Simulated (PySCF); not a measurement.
Choosing a molecule for a target property.

Species are written as SMILES; each is one conformer at its optimised geometry, gas phase, non-relativistic unless stated. Electronic properties by PySCF.

Dipoles, sizes and rotational constants follow the conformer. The torsions of the flexible species, by atom-mapped SMILES:
- `[F:1][C:2]([F:3])([F:4])[CH2:5][c:6]1[n:7][cH:8][s:9][n:10]1`: F1–C2–C5–C6 58°, C2–C5–C6–N7 -88°
- `[CH3:1]/[N:2]=[CH:3]/[C@@H:4]([F:5])[C:6]#[N:7]`: N2–C3–C4–F5 145°
- `[CH3:1]/[N:2]=[CH:3]\[C@H:4]([F:5])[C:6]#[N:7]`: N2–C3–C4–F5 -174°

Task: Wanted: electronic spatial extent ⟨r²⟩ about the centre of nuclear charge above 1600 bohr² (PBE0/def2-SVPD) and lowest singlet excitation below 6.2 eV (TDDFT PBE0/def2-SVPD), at GFN2-xTB geometries. Which candidate meets both?
A. `n1(C)ncc(F)c1`
B. `FC(F)(F)CC1=NSC=N1`
C. `Cn1ccnc1F`
D. `N#Cc1ccccc(=O)c1`
E. `C/N=C/[C@@H](F)C#N`

Result: B. Computed values:
```
           species  electronic spatial extent ⟨r²⟩ about the centre of nuclear charge  lowest singlet excitation
         Cn1ccnc1F                                                          627 bohr²                    6.03 eV
     n1(C)ncc(F)c1                                                          706 bohr²                    6.37 eV
C/N=C/[C@@H](F)C#N                                                          899 bohr²                    4.82 eV
  N#Cc1ccccc(=O)c1                                                         1429 bohr²                    3.29 eV
FC(F)(F)CC1=NSC=N1                                                         1684 bohr²                    5.17 eV
```

Task: Wanted: lowest triplet excitation (Tamm–Dancoff) above 4.6 eV (TDA PBE0/def2-SVPD) and smallest rotational constant above 1.55 GHz (GFN2-xTB), at GFN2-xTB geometries. Which candidate meets both?
A. `N#CC1=CC(=O)C=CC=C1`
B. `Cn1cc(F)cn1`
C. `C/N=C\[C@H](F)C#N`
D. `CN1C=CN=C1F`
E. `FC(F)(F)CC1=NSC=N1`

Result: B. Computed values:
| species | lowest triplet excitation (Tamm–Dancoff) | smallest rotational constant |
| --- | --- | --- |
| N#CC1=CC(=O)C=CC=C1 | 2.29 eV | 0.743 GHz |
| C/N=C\[C@H](F)C#N | 3.92 eV | 1.493 GHz |
| FC(F)(F)CC1=NSC=N1 | 4.02 eV | 0.628 GHz |
| CN1C=CN=C1F | 4.52 eV | 1.886 GHz |
| Cn1cc(F)cn1 | 4.62 eV | 1.614 GHz |

Task: Wanted: HOMO energy above -8 eV (PBE0/def2-SVPD) and static isotropic polarisability below 90 au (PBE0/def2-SVPD), at GFN2-xTB geometries. Which candidate meets both?
A. `FC(F)(F)Cc1ncsn1`
B. `C/N=C/[C@@H](F)C#N`
C. `c1c(ccccc1=O)C#N`
D. `C/N=C\[C@H](F)C#N`

Result: D. Computed values:
```
           species  HOMO energy  static isotropic polarisability
  FC(F)(F)Cc1ncsn1     -8.32 eV                          77.4 au
C/N=C/[C@@H](F)C#N     -8.13 eV                          61.3 au
 C/N=C\[C@H](F)C#N     -7.77 eV                          59.2 au
  c1c(ccccc1=O)C#N     -7.64 eV                         104.0 au
```

Time and hardware: 6 timed runs behind this (TDDFT PBE0/def2-SVPD; inputs of 12 to 15 atoms) took 14 to 62 s of wall time each (median 43 s), on one thread of various Arm Neoverse and Intel Xeon processors (where recorded). Some hosts were shared with other jobs.
